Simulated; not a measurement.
Results of a calculation; reference values are marked as such.
All-electron atom: Lv in [Rn] 5f14 6d10 7s1.75 7p4.25 (fractional occupations, a model configuration).

Code: a radial shooting solver on a logarithmic mesh with Libxc functionals. Model: Dirac Kohn-Sham, revPBE, spin-unpolarised, spherical densities, point nucleus; open shells are shared between the two j in proportion to 2j + 1.

Energy parts (hartree):
part                        energy
total                  -52516.6689
kinetic                 81610.6663
electron-nucleus      -151728.3323
Hartree                 18365.0715
exchange-correlation     -764.0744

Orbitals (lengths in bohr, moments of r in powers of bohr; r(max) is where P^2 peaks; r(90%) holds 90 % of the orbital's charge):
| orbital | occ. | eigenvalue (hartree) | r(max) | r(90%) |
|---|---|---|---|---|
| 1s1/2 | 2 | -7849.316 | 0.004630 | 0.0174 |
| 2s1/2 | 2 | -1625.957 | 0.03182 | 0.0604 |
| 2p1/2 | 2 | -1574.246 | 0.02022 | 0.0507 |
| 2p3/2 | 4 | -1079.964 | 0.03315 | 0.0699 |
| 3s1/2 | 2 | -439.0668 | 0.09267 | 0.148 |
| 3p1/2 | 2 | -416.7441 | 0.08425 | 0.141 |
| 3p3/2 | 4 | -296.2783 | 0.1092 | 0.176 |
| 3d3/2 | 4 | -266.5460 | 0.08223 | 0.155 |
| 3d5/2 | 6 | -247.2205 | 0.08811 | 0.164 |
| 4s1/2 | 2 | -127.9338 | 0.2060 | 0.306 |
| 4p1/2 | 2 | -117.4886 | 0.2009 | 0.305 |
| 4p3/2 | 4 | -82.74357 | 0.2461 | 0.368 |
| 4d3/2 | 4 | -68.15793 | 0.2321 | 0.364 |
| 4d5/2 | 6 | -62.85444 | 0.2432 | 0.380 |
| 4f5/2 | 6 | -43.76990 | 0.1977 | 0.360 |
| 4f7/2 | 8 | -42.19137 | 0.2024 | 0.367 |
| 5s1/2 | 2 | -34.64461 | 0.4090 | 0.591 |
| 5p1/2 | 2 | -30.01696 | 0.4129 | 0.605 |
| 5p3/2 | 4 | -19.81394 | 0.4964 | 0.728 |
| 5d3/2 | 4 | -13.56332 | 0.5100 | 0.776 |
| 5d5/2 | 6 | -12.17721 | 0.5324 | 0.812 |
| 6s1/2 | 2 | -7.05846 | 0.7978 | 1.18 |
| 6p1/2 | 2 | -5.33396 | 0.8344 | 1.26 |
| 5f5/2 | 6 | -4.71578 | 0.5622 | 0.948 |
| 5f7/2 | 8 | -4.40308 | 0.5739 | 0.970 |
| 6p3/2 | 4 | -3.00349 | 1.024 | 1.57 |
| 6d3/2 | 4 | -1.07967 | 1.182 | 1.99 |
| 6d5/2 | 6 | -0.87516 | 1.250 | 2.14 |
| 7s1/2 | 1.75 | -0.80087 | 1.730 | 2.79 |
| 7p1/2 | 1.41667 | -0.39507 | 1.973 | 3.42 |
| 7p3/2 | 2.83333 | -0.15139 | 2.702 | 5.03 |

The highest occupied level is 7p3/2 at -4.119 eV. Summed over all electrons, <r^2> = 98.78 bohr^2, which gives a Langevin (diamagnetic) susceptibility term of -78.2 x 10^-6 cm^3/mol.

The calculation behind this needed 0.25 s of wall time on one thread of Arm Neoverse V2. The host was shared with other jobs, which can slow a run.
